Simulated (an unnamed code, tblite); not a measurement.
Forces on BeMe(NMe2) (C3H9BeN) at its PBE-D4/def2-SVP geometry. The state is a singlet with charge 0.

The xTB rows come from tblite.

GFN1-xTB (tblite), largest force 1.14 eV/Å:

```xyz
14
positions Å, forces eV/Å
Be    0.778    0.501    0.256   -0.781   -0.510   -0.269
C     2.132    1.386    0.724    0.895    0.609    0.346
H     2.989    1.283    0.025   -0.396    0.231    0.599
H     2.501    1.081    1.729   -0.039    0.346   -0.657
H     1.911    2.475    0.800    0.378   -0.641    0.000
N    -0.448   -0.294   -0.157    0.355    0.232    0.122
C    -0.691   -1.663    0.256   -0.439   -0.986    0.137
C    -1.498    0.235   -1.006   -0.906    0.111   -0.592
H    -1.643   -1.766    0.832    0.470    0.190   -0.293
H     0.129   -2.038    0.904   -0.377    0.360   -0.375
H    -0.767   -2.359   -0.617    0.075    0.456    0.358
H    -1.283    1.283   -1.303    0.027   -0.589    0.256
H    -1.618   -0.358   -1.946    0.172    0.227    0.510
H    -2.493    0.233   -0.496    0.567   -0.038   -0.142
```

GFN2-xTB (tblite), largest force 0.86 eV/Å:

```
Be -0.624 -0.406 -0.213
C 0.672 0.466 0.273
H -0.440 0.247 0.650
H -0.047 0.366 -0.715
H 0.403 -0.696 -0.007
N -0.125 -0.080 -0.039
C -0.195 -0.447 0.065
C -0.409 0.055 -0.269
H 0.446 0.170 -0.307
H -0.434 0.398 -0.426
H 0.046 0.440 0.354
H 0.020 -0.669 0.284
H 0.143 0.212 0.506
H 0.543 -0.057 -0.156
```

r2SCAN-D4/def2-TZVP (unnamed code), largest force 0.62 eV/Å:

```
Be -0.211 -0.140 -0.077
C 0.488 0.331 0.186
H -0.411 0.055 0.344
H -0.167 0.144 -0.480
H 0.111 -0.515 -0.040
N 0.070 0.049 0.029
C -0.124 -0.388 0.083
C -0.329 0.093 -0.237
H 0.422 0.085 -0.261
H -0.370 0.211 -0.310
H 0.042 0.340 0.367
H -0.069 -0.497 0.161
H 0.083 0.244 0.432
H 0.463 -0.012 -0.197
```

Wall time with 14 atoms in the input: r2SCAN-D4/def2-TZVP single point in the unnamed code, 11 s on 2 threads, on Arm Neoverse N1. Time covers all that its run computed. The hosts were shared, and the unnamed code was a development build.
